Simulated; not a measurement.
All-electron atom: Ba in [Xe] 6s2. Method: Dirac Kohn-Sham, exchange-only B88, spin-unpolarised, spherical densities, point nucleus; computed with a radial shooting solver on a logarithmic mesh with Libxc functionals.

Unscreened Slater integrals over Kohn-Sham orbitals (eV). Large and small components are both included.

integral,value
"F0(6s1/2,6s1/2)",5.0066
"F0(6s1/2,5p3/2)",6.2866
"G1(6s1/2,5p3/2)",0.46590
"F0(6s1/2,5p1/2)",6.3144
"G1(6s1/2,5p1/2)",0.40261
"F0(6s1/2,5s1/2)",6.3856
"G0(6s1/2,5s1/2)",0.23325
"F0(5p3/2,5p3/2)",12.533
"F2(5p3/2,5p3/2)",6.7281
"F0(5p3/2,5p1/2)",12.814
"G2(5p3/2,5p1/2)",6.8422
"F0(5p3/2,5s1/2)",13.544
"G1(5p3/2,5s1/2)",8.8996
"F0(5p1/2,5p1/2)",13.120
"F0(5p1/2,5s1/2)",13.920
"G1(5p1/2,5s1/2)",9.4474
"F0(5s1/2,5s1/2)",14.919

The run behind this needed 0.13 s (wall time) on one thread (processor not recorded).
